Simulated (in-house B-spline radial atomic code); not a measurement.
## The actinium ion Ac⁺: [Rn] 7s2

All numbers are computed (Dirac-Kohn-Sham wB97X, spherical fractional occupations, exact exchange averaged over the configuration; Fermi nucleus of rms radius 5.66974 fm) with a B-spline radial code for spherical atoms, not measured.

Screening seen three ways: the hydrogenic charge with the same mean radius, Z_r = [3n² - l(l+1)]/(2<r>), the one with the same energy, Z_e = n√(-2ε), and Slater's rules. Values are occupation-weighted means over j. An effective charge above Z reflects the relativistic contraction of the inner shells.

```tsv
shell	electrons	ε (eV)	<r> (bohr)	Z_r	Z_e	Slater
1s	2	-106890	0.01433	104.64	88.64	88.70
2s	2	-19752	0.05945	100.92	76.20	84.85
2p	6	-16867	0.05488	91.11	70.42	84.85
3s	2	-4945.9	0.1546	87.31	57.20	77.75
3p	6	-4121.5	0.1573	79.46	52.21	77.75
3d	10	-3250.9	0.1442	72.80	46.37	67.85
4s	2	-1243.8	0.3376	71.10	38.24	61.25
4p	6	-969.28	0.3603	63.84	33.76	61.25
4d	10	-646.73	0.3773	55.66	27.58	49.85
4f	14	-315.81	0.3791	47.49	19.27	38.45
5s	2	-277.6	0.7161	52.37	22.59	31.35
5p	6	-193.25	0.8018	45.52	18.84	31.35
5d	10	-92.804	0.9616	35.88	13.06	17.85
6s	2	-52.804	1.608	33.59	11.82	11.25
6p	6	-31.521	1.954	27.12	9.13	11.25
7s	2	-11.532	3.961	18.55	6.44	3.85
```

The least bound orbital is 7s1/2 at -11.53 eV, and it is also the most diffuse (<r> = 3.961 bohr).

Spin-orbit splittings of the orbital energies (j = l + 1/2 above j = l - 1/2 when positive): 2p 3250 eV, 3p 743.3 eV, 3d 153.2 eV, 4p 190.9 eV, 4d 35.45 eV, 4f 8.915 eV, 5p 42.74 eV, 5d 6.243 eV, 6p 7.089 eV.

For the 1s electron the small component carries 11.8 % of the norm, the zero-frequency Breit interaction raises the level by 455.3 eV, self-energy by 306.7 eV, and vacuum polarisation lowers it by 72.95 eV.

The run behind this took 17 s of wall time on one thread (processor not recorded).
